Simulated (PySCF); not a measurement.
**Heavy-atom effects in `Br[B-](Br)(Br)Br`, [BBr₄]-**

Atoms are numbered as in `[Br:1][B-:2]([Br:3])([Br:4])[Br:5]`.

[PySCF integrals, density fitting: GIAO shieldings; PBE/pcJ-1 (dyall-v2z on Br), gas phase, finite nuclei, structure from PBE0-D3(BJ)/def2-SVP]

Equivalent atoms are averaged.

Isotropic shieldings, without relativity:
```
          atoms  σ (ppm)
Br1/Br3/Br4/Br5     2142
             B2     72.5
```

Q: Give the shieldings of the two-component calculation and the changes.

A: 
```json
{"atoms": "Br1/Br3/Br4/Br5", "place against the nearest atom past Zn": "itself", "scalar change": "-8", "spin change": "+309", "σ, full (ppm)": "2443"}
{"atoms": "B2", "place against the nearest atom past Zn": "bonded", "scalar change": "-2.7", "spin change": "+60.5", "σ, full (ppm)": "130.2"}
```

Scalar change: spin-free X2C less non-relativistic. Spin change: spin–orbit X2C less spin-free X2C; at a heavy nucleus it also holds the spin-dependent field terms, which shield all compounds of the element alike (a few ppm at F already).

Q: How much does spin–orbit coupling lower the total energy, and what happens to the HOMO–LUMO gap?

A: With screened-nuclear spin–orbit coupling the energy falls by 8.5 eV, nearly all of it in the cores of the heavy atoms; the gap goes from 5.72 to 5.63 eV.

Cost: 3 timed runs behind this (PBE/pcJ-1 Br:dyall-v2z NMR shielding; inputs of 5 atoms) took 23 s to 1.8 min of wall time each, on one thread of Arm Neoverse V2. The hosts were shared with other jobs, which can slow a run.
